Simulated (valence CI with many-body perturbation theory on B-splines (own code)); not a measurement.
The numbers below are computed, except where a source is named.
# A CI+MBPT run for Fm⁶⁹⁺

Level of theory: configuration interaction combined with many-body perturbation theory (CI+MBPT): three valence electrons over a frozen Dirac-Fock core [Ar] 3d10, radial functions for each j: 6 s, 6 p, 5 d, 3 f, 1 g, with the one-electron correlation potential Σ1 (screened to all orders), the two-electron term Σ2, the three-electron term Σ3, Breit, model QED; selected single and double excitations, second order for the rest, scaled by the run's own slope (own B-spline code, finite nucleus).

Command, and the settings that its task file holds:

```sh
python run_cv.py task.json out
```

```
atom Fm  Z=100  mass_number=257  rms_radius_fm=5.8852
core [Ar] 3d10
valence 4s2 4p1
avg = 1
basis = S
breit = 1
cap = 10000
capref = 1200
cscale = 1
de = 0.0
dress = 0
eps = 2e-08
extrap = 1
h = 0.27
hh = 1
l2 = 3
lcore = 6
maxit = 1
n2 = 5
natural = 1
nlev = 21
nno = [3, 3, 3, 2, 1]
nroot = 26
nsp = [3, 3, 2, 1, 0]
pt2 = 1
qed = 1
rpa = 1
s1 = 1
s2 = 1
s3 = 1
screen = 1
tol = 2e-05
whole = 1
```

It took 35 s on 1 thread of Arm Neoverse N1, on a shared host.

Log. The first blocks belong to the next ion, which gives the ionisation energy. Fields: 2J, parity (1 odd), roots, reference size, generating configurations, candidates as configurations/state functions, variational space P, stored matrix elements, Davidson steps; e2 is the range of second-order energies in hartree. The first line gives the box (bohr), its intervals, the orbitals and the steps of their self-consistent field. Window is the range of levels sought, series limit the energy at which the first omitted orbital would enter, core excitation an estimate of the first excitation out of the core, left out the lowest levels not solved, and shifts from estimates the range by which levels moved from their first estimate, all in cm⁻¹.

```
rmax 1.6 intervals 54 orbitals 36 references ['4s2 4p', '4s2 4d', '4s 4p2', '4s2 4f', '4s 4p 4d'] scf 2 t 1.6
2J=0 par=0 roots 2 ref 15 generators 2 cand 92/92 P 106/106 nnz 0 it 0
2J=0 par=0 roots 2 ref 15 generators 4 cand 1/1 P 106/106 nnz 0 it 0
   second order: generators 4 cand 1/1 e2 -0.00000 -0.00000
reference levels 489, estimated 62, window 9352019 1/cm; series limit 22010060, core excitation 26794408
2J=1 par=1 roots 3 ref 36 generators 6 cand 335/504 P 856/1272 nnz 0 it 0
2J=1 par=1 roots 3 ref 36 generators 8 cand 514/775 P 942/1396 nnz 0 it 1
   second order: generators 12 cand 583/886 e2 -0.00000 -0.00000
2J=1 par=0 roots 4 ref 36 generators 7 cand 633/962 P 820/1197 nnz 0 it 0
2J=1 par=0 roots 4 ref 36 generators 10 cand 554/853 P 968/1415 nnz 0 it 1
   second order: generators 14 cand 561/875 e2 -0.00000 -0.00000
2J=3 par=1 roots 6 ref 57 generators 7 cand 320/718 P 1136/2332 nnz 0 it 1
2J=3 par=1 roots 6 ref 57 generators 15 cand 695/1553 P 1226/2528 nnz 1.1e+06 it 1
   second order: generators 18 cand 605/1357 e2 -0.00000 -0.00000
2J=3 par=0 roots 6 ref 54 generators 8 cand 627/1413 P 1115/2307 nnz 0 it 1
2J=3 par=0 roots 6 ref 54 generators 14 cand 501/1112 P 1214/2534 nnz 1e+06 it 1
   second order: generators 21 cand 797/1754 e2 -0.00000 -0.00000
2J=5 par=0 roots 5 ref 56 generators 7 cand 701/1942 P 1224/2712 nnz 1.1e+06 it 1
2J=5 par=0 roots 5 ref 56 generators 13 cand 632/1728 P 1293/2915 nnz 1.3e+06 it 1
   second order: generators 19 cand 563/1525 e2 -0.00000 -0.00000
2J=5 par=1 roots 5 ref 54 generators 7 cand 562/1470 P 1159/2607 nnz 1.1e+06 it 1
2J=5 par=1 roots 5 ref 54 generators 14 cand 697/1811 P 1258/2873 nnz 1.3e+06 it 1
   second order: generators 21 cand 808/2111 e2 -0.00000 -0.00000
2J=7 par=1 roots 3 ref 44 generators 5 cand 637/1673 P 918/2023 nnz 0 it 1
2J=7 par=1 roots 3 ref 44 generators 9 cand 767/1991 P 1047/2341 nnz 0 it 1
   second order: generators 16 cand 848/2245 e2 -0.00000 -0.00000
left out: unestimated 13556219, estimated 10334684, shifts from estimates 0 to 23
operators 3.0
```

The Davidson iterations stopped at their limit. The settings are bad on purpose, so the numbers may not be properties of the ion.

The last digits are not significant, and no measured levels were compared; by estimate large intervals hold to a few tenths of a per cent, small ones and those within an open d or f shell to about a per cent.

```yaml
Valence_energy: -630.1429 hartree
Ionisation_energy: "5517.2 eV (NIST: 5510 ± 50 eV (theoretical))"
Reference_configurations_for_the_orbitals: 4s2 4p, 4s2 4d, 4s 4p2, 4s2 4f, 4s 4p 4d
Radial_orbitals: 36
Box_radius: 1.637 bohr
Largest_variational_space: 2915
Lowest_levels: (4s^2 4p1/2) J=1/2 0.000, (4s 4p1/2^2) J=1/2 12.721, (4s^2 4p3/2) J=3/2 36.806, (4s 4p1/2 4p3/2) J=3/2 [a] 47.880, (4s 4p1/2 4p3/2) J=5/2 48.889, (4s 4p1/2 4p3/2) J=3/2 [b] 50.174, (4s 4p1/2 4p3/2) J=1/2 50.376, (4s^2 4d3/2) J=3/2 55.905, (4p1/2^2 4p3/2) J=3/2 62.813, (4s^2 4d5/2) J=5/2 62.945, (4s 4p1/2 4d3/2) J=3/2 [a] 66.005, (4s 4p1/2 4d3/2) J=5/2 66.973, (4s 4p1/2 4d3/2) J=1/2 68.442, (4s 4p1/2 4d3/2) J=3/2 [b] 68.740 Ry
```

Levels are named by their leading jj configuration (3d3/2^4 stands for four electrons in 3d with j = 3/2), which in mixed levels can hold well under half, so a name can repeat and another be missing. Letters in brackets count levels of one name in rising energy.
